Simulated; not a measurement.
`F[SiH](F)C#C[SiH3]` + `CO[SiH2]S` → `F[SiH](F)O[SiH2]S` + `CC#C[SiH3]`  (redistribution)

Gas-phase electronic energies from the program, PBE0-D4/def2-TZVP geometries. CCSD(T)/CBS is the MP2 limit (def2-TZVPP, def2-QZVPP) plus CCSD(T) − MP2 in def2-TZVPP, frozen cores. This one scheme is used for every species. Functionals use def2-TZVPP. B3LYP here is the variant with VWN-RPA as its local correlation; programs differ in this. Each species was taken in one conformer, which may not be the lowest.

```
level  ΔE (kJ/mol)
 PBE0       -183.4
B3LYP       -182.4
```

Problem. What does CCSD(T)/CBS give? (Best estimate.)

Solution. Computed: -184.1 kJ/mol. The listed levels differ from it by 0.7, 1.7 kJ/mol.

Largest T1 diagnostic among the species: 0.013.

In def2-TZVPP, CCSD(T) changes the Hartree–Fock value by +13.0 kJ/mol (the triples alone add +3.3 kJ/mol) and MP2 changes it by +7.3 kJ/mol. From PBE to PBE0 (25 % exact exchange), in def2-TZVPP and without D4, ΔE moves by −9.0 kJ/mol.

CCSD(T)/CBS has its own doubt, a few kJ/mol and more with outer-core shells, so smaller differences from it don't rank the levels.

Wall-clock times of runs on species here: CCSD(T)/def2-TZVPP single point (4 runs), 2 s to 6.5 min each. They ran on 2 to 4 threads of various AMD EPYC and Arm Neoverse processors, plus one NVIDIA H100 GPU for one of the runs. Shared hosts and GPUs; development build.
